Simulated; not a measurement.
One start relaxed at several levels (unnamed code in def2-TZVP; correlated levels with the program's default frozen cores; the program runs unrestricted): [SeCl]+, multiplicity 3.

```xyz
2

Se    -0.5931    -0.6103    -0.5907
Cl     0.5931     0.6103     0.5907
```
Charge +1, spin multiplicity 3.

MP2 started from a stationary point reached with r2SCANh/def2-TZVP; CCSD(T) started from a stationary point reached with r2SCANh/def2-TZVP. Bonds are judged by distance (1.2 times the sum of covalent radii, 1.32 for bridging hydrogen, 1.5 where pieces are held stiffly; atoms across a flat four-ring of two O, N, S or halogen bridges, and doubly bridged s-block atoms, are not joined).

The multiplicity alone is fixed; the levels may sit in different spatial states.

| level | first stationary point | lowering from it (kcal/mol) | final structure | point group | Cl–Se bonds (Å) | lowest mode (cm⁻¹) | rough cost (core-s, shared machine) |
|---|---|---|---|---|---|---|---|
| r2SCANh | minimum | 0.0 | same bonds | C∞v | 2.025 | 537 | 70 |
| CAM-B3LYP | minimum | 0.0 | same bonds | C∞v | 2.027 | 539 | 60 |
| MP2 | minimum | 0.0 | same bonds | C∞v | 2.022 | 554 | 80 (from a pre-relaxed start) |
| CCSD(T) | minimum | 0.0 | same bonds | C∞v | 2.043 | 520 | 2000 (from a pre-relaxed start) |

No other multiplicity that converged ends lower.
r2SCANh, CAM-B3LYP: At the end point <S²> = 2.01.
MP2, CCSD(T): At the end point <S²> of the reference = 2.02.
